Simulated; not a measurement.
Reactions of C4H6S (`C#CCCS`).

Computed with an electronic-structure code on PBE0-D4/def2-TZVP structures; ΔE is electronic, products minus reactants. CCSD(T)/CBS adds triple-zeta CCSD(T) − MP2 to the extrapolated MP2 energy (def2 sets, frozen cores). This one scheme is used for every species, atoms too. No spin–orbit coupling; open shells (•) take unrestricted orbitals. Spin–orbit coupling would lower the free atoms: a little for C, S. def2 core potentials past Kr. Bonds to In are less sure, by a few kJ/mol each and by 10 to 20 or more in all where they break to atoms, as the def2 sets lack core-valence functions. Each species was taken in one conformer, which may not be the lowest.

```tsv
reaction	MP2/CBS(def2) (kJ/mol)
`C#CCCS` + CH₃NH₂ → `C#CCCN` + CH₃SH	0
`C#CCCS` + `[SiH3][SiH2]S` → `[SiH3][SiH2]SCS` + `C#CC`	7
`C#CCCS` → 4 C• + 6 H• + S•	4501
`C#CCCS` + `[F][InH][Cl]` → `C#[C][In]([F])[Cl]` + `CCS`	-37
`C#CCCS` + `O[SiH2]S` → `SCO[SiH2]S` + `C#CC`	53
`C#CCCS` + `CC` → `C#CCCCC` + H₂S	-8
`C#CCCS` → `C#CCS` + `[CH2]` (triplet)	466
`C#CCCS` + H₂ → `C#CCC` + H₂S	-60
`C#CCCS` + `O[SiH3]` → `[SiH3]OCCS` + `C#C`	74
`C#CCCS` + H₂ → `CCS` + `C#C`	-29
```

Task: Give the CCSD(T)/CBS values in the same order. (Estimate.)

Result: the program gave: -3, 10, 4413, -37, 47, -11, 451, -68, 64, -38 kJ/mol.

Largest T1 diagnostic: 0.015, for `[F][InH][Cl]`.

Wall times of runs on species here: PBE0-D4/def2-TZVP vibrational analysis (20 runs), 0.15 s to 4.7 min each. They ran on 2 to 4 threads of various AMD EPYC, Arm Neoverse and Intel Xeon processors (where recorded), plus one NVIDIA H100 GPU for one of the runs. Some shared hosts and GPUs; development build.
